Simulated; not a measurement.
`[BH2][GaH][F]` + `CC(O)[SeH]` → `BC(C)[SeH]` + `[OH][GaH][F]`  (redistribution)

Isolated molecules relaxed with PBE0-D4/def2-TZVP; ΔE leaves out vibrations. CBS: MP2 limit from def2 TZ/QZ plus the TZ coupled-cluster correction, frozen cores. Functionals use def2-TZVPP. B3LYP here is the variant with VWN-RPA as its local correlation; programs differ in this. For Ga, Se outer-core shells are correlated without core-valence functions, which leaves a few kJ/mol of doubt a bond. Scalar relativity is left out up to krypton. One conformer a species, not always the lowest.

CCSD(T)/CBS gives -159.5 kJ/mol.

(1) Another level gave -151.3 kJ/mol. Which?
A. ωB97M-V/def2-TZVPP
B. CCSD/def2-TZVPP
C. B3LYP/def2-TZVPP
D. SCS-MP2/def2-TZVPP

Largest T1 diagnostic among the species: 0.015.

Answers

(1) C. B3LYP -151.3, CCSD/def2-TZVPP -160.5, SCS-MP2/def2-TZVPP -169.8, ωB97M-V -155.8 kJ/mol.

In def2-TZVPP, CCSD(T) changes the Hartree–Fock value by −4.5 kJ/mol (the triples alone add −1.2 kJ/mol) and MP2 changes it by −18.6 kJ/mol. From PBE to PBE0 (25 % exact exchange), in def2-TZVPP and without D4, ΔE moves by −3.3 kJ/mol.

CCSD(T)/CBS has its own doubt, a few kJ/mol and more with outer-core shells, so smaller differences from it don't rank the levels.

Wall times of runs on species here (5 to 11 atoms): PBE0-D4/def2-TZVPP single point (4 runs), 1.5 to 2.8 s each; wB97M-V/def2-TZVPP single point (4 runs), 6.5 to 10 s each; PBE0-D4/def2-TZVP relaxation (4 runs), 11 to 40 s each; CCSD(T)/def2-TZVPP single point (4 runs), 23 s to 2.2 min each. They ran on 2 to 4 threads of Arm Neoverse V2 (where recorded). Some hosts were shared, and the program was a development build.
